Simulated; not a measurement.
Frontier orbitals of `CC(F)(F)[SeH]`.

The species carries charge 0 and has multiplicity 1. Correlated methods include outer-core shells of Se, which these sets cover unevenly. Scalar relativity is left out up to krypton. The structure was optimised at the PBE0-D4/def2-TZVP level. It is one conformer, not always the lowest. Basis def2-TZVPP.

```json
{"functional": "PBE", "HOMO (eV)": "-5.92", "LUMO (eV)": "-1.36", "gap (eV)": "4.56"}
{"functional": "B97M-V", "HOMO (eV)": "-6.30", "LUMO (eV)": "-1.14", "gap (eV)": "5.16"}
{"functional": "PBE0", "HOMO (eV)": "-7.15", "LUMO (eV)": "-0.46", "gap (eV)": "6.69"}
{"functional": "r2SCANh", "HOMO (eV)": "-6.66", "LUMO (eV)": "-0.81", "gap (eV)": "5.85"}
{"functional": "HSE06 (plane-wave form)", "HOMO (eV)": "-6.75", "LUMO (eV)": "-0.84", "gap (eV)": "5.91"}
{"functional": "LC-ωPBE", "HOMO (eV)": "-9.90", "LUMO (eV)": "1.81", "gap (eV)": "11.71"}
{"functional": "ωB97M-V", "HOMO (eV)": "-9.38", "LUMO (eV)": "1.49", "gap (eV)": "10.87"}
{"functional": "HF", "HOMO (eV)": "-9.91", "LUMO (eV)": "2.86", "gap (eV)": "12.77"}
```

A quarter of exact exchange (PBE0) shifts PBE's HOMO by −1.23 eV and its LUMO by +0.91 eV; full exchange at long range (ωB97M-V) shifts them by −3.47 and +2.85 eV. The gap opens from 4.56 to 10.88 eV, since occupied levels lose self-interaction and empty ones feel all the electrons. A positive LUMO is unbound and depends on the basis.

LC-ωPBE has ω = 0.4 bohr⁻¹.

Wall times of runs on this molecule (9 atoms): LC-wPBE/def2-TZVPP single point, 1.6 s; PBE0-D4/def2-TZVPP single point, 2 s; B97M-V/def2-TZVPP single point, 3.9 s; wB97M-V/def2-TZVPP single point, 6 s; PBE0-D4/def2-TZVP relaxation, 19 s; PBE0-D4/def2-TZVP vibrational analysis, 83 s. They ran on 4 threads of Intel Xeon Platinum 8581C. The hosts were shared, and the program was a development build.
